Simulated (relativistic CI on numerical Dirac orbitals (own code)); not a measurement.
Radial parameters of No85+

Calculated at this level of theory: Dirac-Coulomb-Breit CI, orbitals from a KLI potential per configuration, model QED (radiative potential, 1s self-energy scaled to tabulated hydrogen-like ionisation energies), unscaled Slater integrals (own radial code, finite nucleus).

Slater integrals F^k, G^k are unscaled and averaged over j, outside the closed core [Ne]; ζ comes from projecting the Hamiltonian with its Breit term on Σ l·s of the shell.

- 3s²3p⁵: ζ(3p) = 9.4212e+06 cm⁻¹; <r>(3p) = 0.1216, <r^2>(3p) = 0.01732 (bohr units).
- 3s²3p⁴3d: F^2(3p,3p) = 779750, ζ(3p) = 9.4204e+06, F^2(3p,3d) = 797170, G^1(3p,3d) = 836530, G^3(3p,3d) = 559790, ζ(3d) = 1.1188e+06 cm⁻¹; <r>(3p) = 0.1216, <r^2>(3p) = 0.01733, <r>(3d) = 0.1109, <r^2>(3d) = 0.01422 (bohr units).
- 3s3p⁵3d: G^1(3s,3p) = 1.0173e+06, ζ(3p) = 9.4222e+06, G^2(3s,3d) = 693420, F^2(3p,3d) = 797030, G^1(3p,3d) = 836410, G^3(3p,3d) = 559700, ζ(3d) = 1.1228e+06 cm⁻¹; <r>(3s) = 0.1188, <r^2>(3s) = 0.01629, <r>(3p) = 0.1217, <r^2>(3p) = 0.01734, <r>(3d) = 0.1109, <r^2>(3d) = 0.01422 (bohr units).

Averages of the first 10 configurations, taken without configuration mixing, which lowers the lowest level and can move excited configurations by several eV; other configurations of the list can lie among them:

| Configuration | Parity | States | Average energy above the lowest level (eV) |
| --- | --- | --- | --- |
| 3s²3p⁵ | odd | 6 | 585.8 |
| 3s²3p⁴3d | even | 150 | 1755.9 |
| 3s3p⁶ | even | 2 | 2118.7 |
| 3s3p⁵3d | odd | 120 | 3273.3 |
| 3s3p⁴3d² | even | 1350 | 4441.2 |
| 3p⁶3d | even | 10 | 4826.6 |
| 3s²3p³3d4p | even | 1200 | 7830.5 |
| 3s²3p⁴4s | even | 30 | 6061.5 |
| 3s²3p⁴4p | odd | 90 | 6661.1 |
| 3s3p⁴3d4s | even | 600 | 8739.0 |

Run time: the calculation behind this took 2.2 s (wall time) on one thread of Intel Xeon Platinum 8488C (Sapphire Rapids). The host was shared, so the time is rough.
